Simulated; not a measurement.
All-electron atom: the gallium ion Ga3+ in [Ar] 3d10 (the NIST ground configuration). Calculated with a radial shooting solver on a logarithmic mesh with Libxc functionals: non-relativistic Kohn-Sham, MS2 meta-GGA, spin-unpolarised, spherical densities, point nucleus; meta-GGA in the generalised Kohn-Sham scheme.

Radial electron density D(r) = 4 pi r^2 rho(r):

r (bohr),D(r) (e/bohr)
0.002327,1.202
0.002935,1.841
0.003731,2.833
0.004743,4.299
0.006029,6.416
0.007665,9.371
0.009666,13.17
0.01229,18.11
0.01562,23.84
0.01986,29.74
0.02504,34.57
0.03184,37.36
0.04047,36.99
0.05145,33.93
0.06541,30.71
0.08249,30.75
0.1049,35.52
0.1333,41.86
0.1695,43.06
0.2137,36.07
0.2717,25.61
0.3454,21.08
0.4391,24.11
0.5582,26.71
0.7039,22.79
0.8948,14.31
1.138,6.826
1.446,2.571
1.824,0.8017
2.318,0.1785
2.947,0.02535

D(r) has 3 maxima, at r = 0.0350, 0.156, 0.549 bohr, and minima at 0.0737, 0.345 bohr, inside which lie 2.10, 10.97 electrons.

The run behind this needed 0.15 s (wall time) on one thread (processor not recorded).
